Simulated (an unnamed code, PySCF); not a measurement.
Pulling on the Se4–H5 bond in BH3Se (SMILES B[SeH]) (multiplicity 1 held, fragments rigid). Energies count from the point at 1.473 Å.
Geometry at that point (charge 0, multiplicity 1):
```xyz
5

B      0.4501    -0.0398    -1.5025
H     -0.2892    -0.5600    -2.2704
H      1.4866     0.4372    -1.8194
Se    -0.1317    -0.0109     0.3152
H      1.0302     0.6917     0.8871
```

R- and RO- levels are restricted; in cc, def2 and unpolarised 6-31G sets they are followed outwards from rest. Unrestricted levels (U-) break spin symmetry where that is lower. Active spaces are followed from a long bond inwards. Curves can end on different states.

Correlated levels freeze the cores. Filled d and f shells under p-block atoms count as core. Rows in 3-21G carry no dispersion term and start afresh at each structure; the Pople sets are all-electron and without relativity.

Programs: unnamed code (Gaussian basis) for Hartree–Fock, density functionals and correlated methods; PySCF for 3-21G rows. Values without a source in brackets are computed.

```csv
level,energy at R = 4.715 Å (eV)
R-HF/3-21G,7.398
R-HF/cc-pVTZ,7.397
U-HF/cc-pVTZ,2.456
R-MP2/cc-pVTZ,4.303
R-CCSD(T)/cc-pVTZ,3.010
U-CCSD(T)/cc-pVTZ,3.437
"SC-NEVPT2 on CASSCF(4,3)/cc-pVTZ",[?]
"FIC-NEVPT4(SD) on CASSCF(4,3)/cc-pVTZ",3.420
"FIC-MRCISD+Q on CASSCF(4,3)/cc-pVTZ",3.434
```

Restricted coupled cluster fails for a bond stretched this far: the R-CCSD(T) value of 3.010 eV, which falls below U-CCSD(T) and FIC-MRCISD+Q, reflects that failure and is not the bond's true energy.

Task: Some entries are withheld; supply them.

Result: 
- SC-NEVPT2 on CASSCF(4,3)/cc-pVTZ, energy at R = 4.715 Å (eV): 3.300

Doubts at one or more of the structures used: a restricted determinant that unrestricted orbitals would lower (R-HF/3-21G, R-HF/cc-pVTZ, R-MP2/cc-pVTZ, R-CCSD(T)/cc-pVTZ); a spin-contaminated determinant (U-HF/cc-pVTZ, U-CCSD(T)/cc-pVTZ); other coupled-cluster roots lie near (R-CCSD(T)/cc-pVTZ); T1 above 0.05 (R-CCSD(T)/cc-pVTZ); active orbitals that take no part (SC-NEVPT2 on CASSCF(4,3)/cc-pVTZ, FIC-NEVPT4(SD) on CASSCF(4,3)/cc-pVTZ, FIC-MRCISD+Q on CASSCF(4,3)/cc-pVTZ).

The unnamed code is a quantum-chemistry and plane-wave program.
